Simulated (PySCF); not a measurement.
The same groups moved round the core (n-butane trifluoromethyl+silyl). Isolated molecules, 0 K electronic values unless said otherwise. One relaxed conformer stands for each flexible species; it need not be the lowest. Strings in code marks are SMILES.

The numbers are results of M06-2X/def2-TZVP // B3LYP-D3(BJ)/def2-SVP (PySCF), not measurements. All candidates: neutral, multiplicity 1. Excitations are Tamm–Dancoff values on a coarser integration grid. The basis has no diffuse functions, so Rydberg states are missing or too high.

- S1 excitation (TDA) = 8.23 eV
- HOMO–LUMO gap = 10.95 eV
- T1 excitation (TDA) = 7.67 eV

### Question
Which member has these values?
A. `CC[C@@H](C[SiH3])C(F)(F)F` (C–C–C–C torsion 173°, C–C–C–Si torsion -63°)
B. `CCC[C@@H]([SiH3])C(F)(F)F` (C–C–C–C torsion 176°, C–C–C–Si torsion 59°)
C. `C[C@@H]([SiH3])CCC(F)(F)F` (Si–C–C–C torsion -63°, C–C–C–C torsion -176°)
D. `C[C@@H]([SiH3])[C@H](C)C(F)(F)F` (Si–C–C–C torsion 66°)

### Answer
D, `C[C@@H]([SiH3])[C@H](C)C(F)(F)F` (Si–C–C–C torsion 66°). The others give `CC[C@@H](C[SiH3])C(F)(F)F` (C–C–C–C torsion 173°, C–C–C–Si torsion -63°): 8.67 eV, 11.42 eV, 7.99 eV; `CCC[C@@H]([SiH3])C(F)(F)F` (C–C–C–C torsion 176°, C–C–C–Si torsion 59°): 8.69 eV, 11.42 eV, 8.03 eV; `C[C@@H]([SiH3])CCC(F)(F)F` (Si–C–C–C torsion -63°, C–C–C–C torsion -176°): 7.97 eV, 10.72 eV, 7.42 eV
